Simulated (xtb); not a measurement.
Input for xtb:
```
$ xtb mol.xyz --gfn 2 --json

# file mol.xyz
2

Si    -0.00000000    -0.00000000    -0.54858235
O      0.00000000     0.00000000     0.96001912
```

Q: What does this run give for the partial charges in atom order, total energy, dipole moment, HOMO-LUMO gap?

A: 
- partial charges in atom order = Si1 0.40, O2 -0.40
- total energy = -5.8127 Eh
- dipole moment = 3.05 D
- HOMO-LUMO gap = 4.07 eV
